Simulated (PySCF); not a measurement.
NMR data simulated for an unnamed compound:

$^{1}$H NMR (600 MHz, computed): δ 2.06 (m, 2H), 1.38 (m, 4H), 1.19 (m, 2H).

$^{13}$C{$^{1}$H} NMR (computed): δ 36.6 (CH2), 26.6 (CH), 16.9 (CH).

Fast rotation and ring inversion assumed for equivalent nuclei, non-relativistic, single conformer, no solvent model. PBE0/pcSseg-2 with gauge-including orbitals; geometry from PBE0-D3(BJ)/def2-TZVP; PySCF 2.14.

Chemical shifts δ = σref − σ; $^{1}$H and $^{13}$C vs TMS, all at this level.

Question: Which of these does the molecule contain: a (CH3)2CH unit, an S-methyl group, a three-membered ring, a benzene ring?

Answer: 
- A (CH3)2CH unit: no.
- An S-methyl group: no.
- A three-membered ring: yes.
- A benzene ring: no.

The data belong to `[C@H]12C[C@@H]3[C@@H]4[C@H]1[C@H]2[C@@H]43`, C7H8; they needn't prove each group on their own.

Carbon signals by region: 3 below 50 ppm.

Shifts are as computed. Against solution values, carbons near 30 ppm lie about +3 ppm off and those near 130 ppm about +9 ppm. Of 1211 compounds with measured shifts, 218 miss one by over three times the rms of a fit or turn the order of signals round; such compounds aren't used in these exercises. No couplings were computed; multiplicities are counted from neighbouring protons, with m where these are inequivalent, close in shift, in a saturated or five-membered ring or joined by F or P, and br s for small geminal =CH2 splittings.

The PBE0/pcSseg-2 NMR shielding run behind this (15 atoms in its input) took 74 s of wall time on one thread of Arm Neoverse V1, with a peak memory of 1.5 GiB. The host was shared with other jobs, which can slow a run.
